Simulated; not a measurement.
Results of a calculation; reference values are marked as such.
Ni, configuration [Ne] 3s2 3p4 3d8 4s2 4p2 (not the ground configuration). Code: a radial shooting solver on a logarithmic mesh with Libxc functionals. Model: non-relativistic Kohn-Sham, r2SCAN, spin-polarised, spherical densities, point nucleus; open shells are filled with parallel spins first; meta-GGA in the generalised Kohn-Sham scheme.

Local quantities along the radius. ELF = 1/(1 + alpha^2) is the electron localisation function; alpha = (tau - tau_W)/tau_unif compares the Pauli kinetic energy density with that of the uniform gas (summed over spins); r v_xc is r times the local exchange-correlation potential of spin up (hartree bohr, multiplicative part alone); 4 pi r^2 rho is in e/bohr; -r V(r) is the screened charge that the Kohn-Sham potential of spin up presents (atomic units).

r (bohr)	ELF	alpha	r v_xc	4 pi r^2 rho	-r V(r)
0.002695	1.000	0.01548	-0.1053	1.174	27.76
0.003566	1.000	0.01653	-0.1276	1.958	27.67
0.00468	1.000	0.01798	-0.1551	3.170	27.56
0.006143	1.000	0.02008	-0.1895	5.032	27.41
0.008128	0.999	0.02335	-0.2332	7.884	27.21
0.01067	0.999	0.02834	-0.2845	11.79	26.95
0.014	0.999	0.03657	-0.3445	16.86	26.62
0.01838	0.997	0.05113	-0.4123	22.79	26.19
0.02432	0.994	0.08050	-0.4883	28.76	25.63
0.03192	0.980	0.1426	-0.5669	32.81	24.95
0.0419	0.921	0.2920	-0.6482	33.50	24.13
0.05544	0.684	0.6790	-0.6371	30.55	23.01
0.07277	0.347	1.371	-0.5523	26.88	21.66
0.09552	0.291	1.561	-0.6950	26.97	20.31
0.1254	0.535	0.9323	-0.8674	32.39	18.75
0.1659	0.778	0.5349	-1.009	37.80	16.90
0.2178	0.797	0.5051	-1.069	34.73	14.94
0.2858	0.512	0.9754	-0.8700	24.14	12.72
0.3782	0.209	1.944	-0.8844	16.61	10.60
0.4964	0.451	1.102	-1.210	17.83	8.767
0.6516	0.717	0.6285	-1.371	19.20	6.847
0.8552	0.684	0.6801	-1.340	14.31	5.114
1.132	0.395	1.238	-1.040	7.225	3.569
1.485	0.174	2.182	-0.8608	3.450	2.522
1.95	0.369	1.308	-0.9974	2.328	1.977
2.58	0.742	0.5904	-1.012	1.684	1.473
3.386	0.758	0.5647	-0.9602	0.9092	1.127
4.444	0.527	0.9483	-0.7074	0.3206	0.7492
5.833	0.153	2.350	-0.1833	0.06789	0.1900
7.718	0.013	8.566	-0.1841	0.007407	0.1847
10.13	0.000	46.78	-0.07742	0.0004187	0.07744

On this mesh the ELF has minima near r = 0.083, 0.38, 1.5 bohr, which separate the shells, and maxima near 0.19 (0.81), 0.75 (0.73), 3.0 (0.78).

Self-consistent cycle (total energy in hartree, residual of the potential): 1: -1502.245278, 3e+00; 2: -1502.490228, 2e+00; 3: -1502.621472, 2e-01; 4: -1502.622640, 3e-02; 5: -1502.622909, 3e-03; 6: -1502.622914, 4e-04; 7: -1502.622914, 2e-04; 8: -1502.622914, 2e-05; 9: -1502.622914, 4e-06; 10: -1502.622914, 2e-06.

The calculation behind this took 0.16 s of wall time on one thread of Arm Neoverse V2. The host was shared, so the time is rough.
